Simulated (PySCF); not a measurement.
Cards and structures have been mixed up. Pair them.

Structures:
1. `FC(F)OBOC(F)(F)F`
2. `CCOCCCl`
3. `C[Si](C)(C)Br`
4. `[CH3][SbH][CH3]`
5. `[SiH3][GeH2][GeH2][CH2]C`
6. `C[C@H]1CC[N]([GeH3])C1`

Card P (geometry PBE0-D3(BJ)/def2-SVP):
- Rotational constants A, B, C: 3.114, 0.600, 0.574 GHz
- Static isotropic polarisability (CAM-B3LYP/def2-SVPD): 50.6 au
- Vertical ionisation energy (ΔSCF CAM-B3LYP/def2-SVPD): 13.08 eV
- Largest of the computed one-bond spin–spin couplings (means over like bonds) (B3LYP/pcJ-1, spin–dipole term left out for some pairs): 19F–13C -335.6 (×3), 19F–13C -326.6 (×2), 13C–1H +225.4, 11B–1H +199.1, 17O–11B -9.8, 17O–11B -7.6 Hz
- HOMO energy (CAM-B3LYP/def2-SVPD): -12.06 eV

Card Q (geometry PBE0-D3(BJ)/def2-SVP):
* Rotational constants A, B, C: 9.650, 0.985, 0.935 GHz
* Static isotropic polarisability (CAM-B3LYP/def2-SVPD): 70.0 au
* Point group: C1
* Strongest line among the 6 lowest singlet transitions (TDDFT CAM-B3LYP/def2-SVPD): S5 at 8.23 eV (151 nm, f = 0.019)
* Dipole moment (CAM-B3LYP/def2-SVPD): 2.16 D
* Lowest singlet excitation (TDDFT CAM-B3LYP/def2-SVPD): 7.38 eV (168 nm, f = 0.015)
* HOMO energy (CAM-B3LYP/def2-SVPD): -9.21 eV

Card R (geometry PBE0-D3(BJ)/def2-SVP):
* Rotational constants A, B, C: 1.957, 0.938, 0.757 GHz
* Static isotropic polarisability (wB97X-D/def2-SVPD): 122.7 au
* HOMO energy (wB97X-D/def2-SVPD): -9.31 eV
* Point group: C1
* Dipole moment (wB97X-D/def2-SVPD): 0.84 D

Card S (geometry PBE0-D3(BJ)/def2-SVP):
* Rotational constants A, B, C: 7.851, 5.608, 3.555 GHz
* Static isotropic polarisability (wB97X-D/def2-SVPD): 72.0 au
* 13C chemical shifts (computed TMS as zero) by class (GIAO PBE0/pcSseg-1 (def2-TZVP on Sb)): 0.2 (2 C) ppm
* Point group: Cs
* HOMO energy (wB97X-D/def2-SVPD): -8.42 eV
* Lowest singlet excitation (TDDFT wB97X-D/def2-SVPD): 5.77 eV (215 nm, f = 0.135)
* Vertical ionisation energy (ΔSCF wB97X-D/def2-SVPD): 8.84 eV

Card T (geometry PBE0-D3(BJ)/def2-SVP):
- Rotational constants A, B, C: 4.114, 0.921, 0.850 GHz
- Static isotropic polarisability (wB97X-D/def2-SVPD): 96.2 au
- Vertical ionisation energy (ΔSCF wB97X-D/def2-SVPD): 8.04 eV
- Dipole moment (wB97X-D/def2-SVPD): 0.89 D
- HOMO energy (wB97X-D/def2-SVPD): -8.06 eV
- Point group: C1
- Lowest triplet excitation (Tamm–Dancoff) (TDA wB97X-D/def2-SVPD): 5.50 eV

Card U (geometry PBE0-D3(BJ)/def2-SVP):
- Rotational constants A, B, C: 3.112, 1.441, 1.441 GHz
- Static isotropic polarisability (CAM-B3LYP/def2-SVPD): 84.6 au
- Isotropic shieldings of nuclei other than C and H, by class (GIAO B3LYP/pcSseg-1): 293 (1 Si), 2604 (1 Br) ppm
- Lowest triplet excitation (Tamm–Dancoff) (TDA CAM-B3LYP/def2-SVPD): 6.83 eV
- Dipole moment (CAM-B3LYP/def2-SVPD): 2.53 D
- 13C chemical shifts (computed TMS as zero) by class (GIAO B3LYP/pcSseg-1): 5.5 (3 C) ppm
- Vertical ionisation energy (ΔSCF CAM-B3LYP/def2-SVPD): 10.19 eV

Species are written as SMILES; each is one conformer at its optimised geometry, gas phase (atoms past krypton carry core potentials, spin–orbit coupling is left out). Electronic properties by PySCF. NMR classes are plain means over equivalent atoms (diastereotopic ones count apart unless rotation or inversion swaps them), as if these changed places fast.

Question: Which card belongs to which structure?

Answer: P = 1, Q = 2, R = 5, S = 4, T = 6, U = 3. What ties each card to its structure:
- 1 (card P), C2H2BF5O2, monoisotopic mass 164.0 u, 10 heavy atoms: an asymmetric top with C = 0.574 GHz, the lowest such constant on the cards; polarisability 50.6 au for 80 electrons.
- 2 (card Q), C4H9ClO, monoisotopic mass 108.0 u, 6 heavy atoms: an asymmetric top with C = 0.935 GHz; polarisability 70.0 au for 58 electrons; dipole 2.16 D.
- 3 (card U), C3H9BrSi, monoisotopic mass 152.0 u, 5 heavy atoms: 3 C in 1 class; a nearly prolate symmetric top with C = 1.441 GHz; polarisability 84.6 au for 76 electrons; dipole 2.53 D.
- 4 (card S), C2H7Sb, monoisotopic mass 152.0 u, 3 heavy atoms: 2 C in 1 class; point group Cs; an asymmetric top with C = 3.555 GHz, the highest such constant on the cards; polarisability 72.0 au for 70 electrons. NMR values of atoms bound to Sb lack the spin–orbit term that these neighbours bring.
- 5 (card R), C2H12Ge2Si, monoisotopic mass 211.9 u, 5 heavy atoms: an asymmetric top with C = 0.757 GHz; polarisability 122.7 au for 102 electrons; dipole 0.84 D.
- 6 (card T), C5H13GeN, monoisotopic mass 161.0 u, 7 heavy atoms: an asymmetric top with C = 0.850 GHz; polarisability 96.2 au for 82 electrons; dipole 0.89 D.

Wall-clock times: PBE0/pcSseg-1 Sb:def2-TZVP NMR shielding (10 atoms), 9.9 s; B3LYP/pcSseg-1 NMR shielding (14 atoms), 43 s; PBE0-D3(BJ)/def2-SVP geometry optimisation (6 runs, 10 to 20 atoms), 14 s to 2.9 min each; TDDFT CAM-B3LYP/def2-SVPD (3 runs, 12 to 15 atoms), 1.8 to 13 min each; TDDFT wB97X-D/def2-SVPD (3 runs, 10 to 20 atoms), 22 s to 4.5 min each; B3LYP/pcJ-1 indirect spin-spin coupling (12 atoms), 3.5 min. They ran on one thread of Arm Neoverse N1 or Intel Xeon at 2.5 GHz (where recorded). This isn't a like-for-like benchmark. Some hosts were shared with other jobs, which can slow a run.
